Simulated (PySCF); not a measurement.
**How methods differ on the excitation energy of At**

At [Xe] 4f14 5d10 6s2 6p5 (2P) → At [Xe] 4f14 5d10 6s1 6p5 6d1 (high-spin determinant), as a difference of total energies. Computed with PySCF 2.14 in aug-cc-pwCVTZ-DK3 (11s10p8d5f1g, 125 functions), with the spin-free X2C one-electron Hamiltonian (Gaussian nucleus). Correlated levels: valence: [Xe] 4f14 5d10 frozen; valence and next inner shell: [Kr] 4d10 4f14 frozen. The calculations carry no spin-orbit coupling.

```
                                method  excitation energy (eV)
                                   UHF                  21.903
                                   LDA                  21.569
                                   PBE                  21.196
                                  PBE0                  21.570
                                r2SCAN                  21.560
                         MP2 (valence)                  21.325
                     SCS-MP2 (valence)                  21.263
    MP2 (valence and next inner shell)                  21.504
SCS-MP2 (valence and next inner shell)                  21.348
```

Task: How much does correlation contribute at MP2 (valence and next inner shell)?

Result: 21.504 − (21.903) = -0.399 eV, measured against UHF.

A first-order spin-orbit estimate (lowest level to lowest level, LS coupling) adds -0.056 eV.

The upper state lies above the first ionisation limit, where it may autoionise and the basis confines it.

The promoted electron is Rydberg-like, and one or two diffuse shells describe it only roughly, which tends to raise the upper state.

In the upper state the promoted electron has a positive orbital energy at LDA, PBE, r2SCAN, so the basis confines it.

One determinant can mix LS terms or lose the atom's symmetry, so its energy needn't be that of a pure term.
